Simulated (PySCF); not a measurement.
Shieldings and the share of exact exchange

Molecule: `C[S][GeH2][CH3]`, C₂H₈GeS.

Bonds (- single, = double, # triple, : aromatic): C1-S2 1.820 Å, S2-Ge3 2.224 Å, Ge3-C4 1.946 Å. C1 carries H5, H6, H7; Ge3 carries H8, H9; C4 carries H10, H11, H12.

GIAO shieldings (ppm, equivalent atoms averaged) in PySCF 2.14.0 with density-fitted response routines on the PBE0-D3(BJ)/def2-SVP geometry, basis pcSseg-2, gas phase, non-relativistic:

| functional | exact exchange (%) | σ(C1) | σ(S2) | σ(Ge3) |
| --- | --- | --- | --- | --- |
| BLYP | 0 | 156.6 | 612.9 | 1297.8 |
| BP86 | 0 | 161.5 | 640.9 | 1319.4 |
| PBE | 0 | 162.0 | 646.2 | 1330.5 |
| B3LYP | 20 | 162.1 | 645.8 | 1352.3 |
| mPW1PW91 | 25 | 167.2 | 678.5 | 1389.5 |
| BHandHLYP | 50 | 168.8 | 685.9 | 1430.9 |
| HF | 100 | 178.0 | 744.8 | 1554.4 |

Q: Fit each shielding as a line in the percentage of exact exchange.

A: σ(C1) = 160.2 + 0.18 x (rms 2.0 ppm); σ(S2) = 634.1 + 1.11 x (rms 12.2 ppm); σ(Ge3) = 1315.8 + 2.38 x (rms 11.3 ppm). The functionals also differ in their semilocal parts, which the line can't hold; Hartree–Fock has no correlation at all.

Q: What does the line predict for PBE0 (25 %), and what does the run give?

A: σ(C1): 164.7 predicted, 168.0 computed; σ(S2): 661.9 predicted, 683.2 computed; σ(Ge3): 1375.3 predicted, 1396.6 computed ppm.

Timing: 8 timed runs behind this (inputs of 12 atoms) took 23 to 52 s of wall time each (median 45 s), on one thread of Arm Neoverse V1. For example: HF/pcSseg-2 NMR shielding, 23 s; BP86/pcSseg-2 NMR shielding, 45 s; BLYP/pcSseg-2 NMR shielding, 48 s; PBE0/pcSseg-2 NMR shielding, 52 s. Each time covers all that its run computed. The hosts were shared with other jobs, which can slow a run.
